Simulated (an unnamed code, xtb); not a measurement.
One start, two levels: FH5O2Si2 (intended: SMILES O[Si](O)(F)[SiH3]), positions of O1 and F4 exchanged.

```xyz
10

O      0.9009    -2.0760    -0.7402
Si     0.2751    -0.8292     0.2066
O     -1.1707    -1.3612     0.9645
F      1.4264    -0.3904     1.4024
Si    -0.1645     0.9338    -1.0945
H      0.9987     0.3473     1.9061
H     -1.4837    -0.5806     1.4875
H     -1.1476     0.5517    -2.1188
H      1.0758     1.3827    -1.7439
H     -0.7103     2.0219    -0.2698
```
Charge 0, spin multiplicity 1.

With GFN2-xTB in xtb the first stationary point (minimum of the loosely bound pieces) lies 71.8 kcal/mol below the start; it ends as a complex of H4O2Si2 + FH (closest contact F4···H7 2.1 Å), SMILES F.O=[Si](O)[SiH3]; point group Cs.

**Question.** What does PBE0/def2-TZVP, restricted in the unnamed code give from the same start?

**Answer.** A different structure: the first stationary point (minimum) lies 123.3 kcal/mol below the start; the intended bonds are there; point group C1.
Distances (Å): O1–Si2 1.625, O1–H6 0.960, Si2–O3 1.637, Si2–F4 1.602, Si2–Si5 2.334, O3–H7 0.959, Si5–H8 1.486, Si5–H9 1.486, Si5–H10 1.488; angles (°): Si2–O1–H6 118.3, O1–Si2–O3 107.7, O1–Si2–F4 110.9, O1–Si2–Si5 108.3, O3–Si2–F4 106.8, O3–Si2–Si5 115.0, F4–Si2–Si5 108.1, Si2–O3–H7 118.1, Si2–Si5–H8 110.0, Si2–Si5–H9 110.6, Si2–Si5–H10 109.1, H8–Si5–H9 109.4, H8–Si5–H10 108.8, H9–Si5–H10 108.9. GFN2-xTB: Distances between the pieces and their soft modes are only loosely converged. Bonds are judged by distance (1.2 times the sum of covalent radii, 1.32 for bridging hydrogen, 1.5 where pieces are held stiffly; atoms across a flat four-ring of two O, N, S or halogen bridges, and doubly bridged s-block atoms, are not joined).
